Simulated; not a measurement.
## Relative stability

The two ends of one reaction step of CH$_{8}$ClF$_{3}$OSi$_{2}$, singlet (PBE0-D4/def2-TZVP).

A:

Si1  (-1.185, 0.833, 0.210)
O2  (-0.227, 0.013, -0.837)
Si3  (0.782, 0.456, -2.102)
F4  (-2.675, 0.699, -0.304)
F5  (-0.803, 2.365, 0.076)
C6  (-1.006, 0.215, 1.919)
H7  (1.845, -1.729, 0.797)
Cl8  (2.733, -0.855, 1.142)
H9  (0.014, -1.551, -0.377)
F10  (0.262, -2.383, 0.004)
H11  (-0.050, 0.993, -3.204)
H12  (1.742, 1.477, -1.629)
H13  (1.471, -0.785, -2.516)
H14  (0.027, 0.325, 2.254)
H15  (-1.659, 0.769, 2.596)
H16  (-1.271, -0.843, 1.972)
(Å)

B:

```
16
angstrom
Si -0.4057 0.6897 0.6755
O 0.5922 -0.0580 -0.6095
Si 0.1400 0.0365 -2.2822
F -1.3932 1.0687 -0.6110
F -0.0246 2.1979 0.9948
C -1.6486 -0.2659 1.6519
H 2.5402 -0.7731 0.9555
Cl 1.2773 0.0156 2.1231
H 1.4796 -0.4744 -0.4073
F 2.8180 -1.0582 0.0697
H 0.1106 1.4387 -2.7253
H 1.2883 -0.6756 -2.8919
H -1.1034 -0.7196 -2.5010
H -1.4667 -1.3361 1.5243
H -1.5432 -0.0496 2.7151
H -2.6610 -0.0367 1.3183
```

Basis: def2-TZVPP; cores frozen in the correlated methods. B3LYP uses VWN-RPA correlation.

(1) Which structure is lower at CCSD(T), and by how much? (An estimate is asked for; the value comes from the calculation.)

No T1 diagnostic of these runs exceeds 0.011.

## Answers

(1) The calculation gives: A, by 88.0 kJ/mol (electronic energy, against the other). By their contacts, A is a complex of CH₆F₂OSi₂ ([CH3][Si]([F])([F])[O][SiH3]) + HCl + HF and B is a complex of CH₇ClF₂OSi₂ ([CH3][Si]([F])([F])([Cl])[OH][SiH3]) + HF.

All methods give the same order:

| method | E(B) − E(A) (kJ/mol) |
| --- | --- |
| SPW92 | 23.1 |
| PBE-D4 | 63.6 |
| BLYP-D4 | 84.8 |
| r2SCAN-D4 | 68.3 |
| B97M-V | 81.6 |
| PBE0-D4 | 69.4 |
| B3LYP-D4 | 87.0 |
| r2SCAN0-D4 | 71.9 |
| BHLYP-D4 | 92.5 |
| CAM-B3LYP-D4 | 83.8 |
| wB97X-V | 78.2 |
| wB97M-V | 71.4 |
| B2PLYP | 88.7 |
| PBE-QIDH | 74.4 |
| RPA on PBE | 92.1 |
| HF | 133.4 |
| MP2 | 82.5 |
| CCSD | 96.1 |
| CCSD(T) | 88.0 |

Labels in which every atom is bracketed show which atoms are joined, not bond orders.

For scale, one of the runs: CCSD(T)/def2-TZVPP, 393 basis functions, launched by `dft run in.yaml --threads 4 --pin off --events-out ev --progress --plain --max-ram 66560MiB --backend cuda --devices 0, --max-vram 37GiB`. Hardware: 4 CPU threads of an AMD EPYC 7R13 and a share of one NVIDIA H100, shared host. Wall time 42 s; peak host memory 1.7 GiB.
